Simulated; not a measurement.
Compare A (`CBC1[SiH2][SiH2]1`) with its isomer B (`BC1C[SiH2][SiH2]1`).

Program: an electronic-structure code. Geometries: PBE0-D4/def2-TZVP. ΔE: electronic, gas phase. CCSD(T)/CBS adds triple-zeta CCSD(T) − MP2 to the extrapolated MP2 energy (def2 sets, frozen cores). DFT in def2-TZVPP. Each species was taken in one conformer, which may not be the lowest.

(1) Which isomer does CCSD(T)/CBS put lower? Give the gap. (An estimate is asked.)

(2) Give E(B) − E(A) in kcal/mol with HF/def2-TZVPP, CCSD(T)/def2-TZVPP, r2SCAN-D4, ωB97M-V, PBE0-D4, CCSD/def2-TZVPP, MP2/def2-TZVPP. (Best estimate.)

Largest T1 diagnostic: 0.013.

Results:

(1) Computed: A, by 10.4 kcal/mol.

(2) The program gave: HF/def2-TZVPP 13.8, CCSD(T)/def2-TZVPP 10.5, r2SCAN-D4 12.8, ωB97M-V 10.6, PBE0-D4 10.2, CCSD/def2-TZVPP 10.9, MP2/def2-TZVPP 9.9. None reverses the order clearly.

The D4 term adds −1.4 kcal/mol with B3LYP and −0.7 kcal/mol with PBE0; it sums over pairs of atoms, weighted by their polarisabilities, and B3LYP, whose exchange is more repulsive, gets the larger term. In def2-TZVPP, CCSD(T) changes the Hartree–Fock value by −3.2 kcal/mol (the triples alone add −0.3 kcal/mol) and MP2 changes it by −3.9 kcal/mol.

B3LYP here is the variant with VWN-RPA as its local correlation; programs differ in this.

Wall times of runs on species here (14 atoms): PBE0-D4/def2-TZVPP single point (2 runs), 3.9 to 4.3 s each; B97M-V/def2-TZVPP single point, 12 s; PBE0-D4/def2-TZVP relaxation (2 runs), 46 to 64 s each; CCSD(T)/def2-TZVPP single point (2 runs), 12 to 13 min each. They ran on 4 threads of Arm Neoverse V2. The hosts were shared, so the times are rough. The program was a development build.
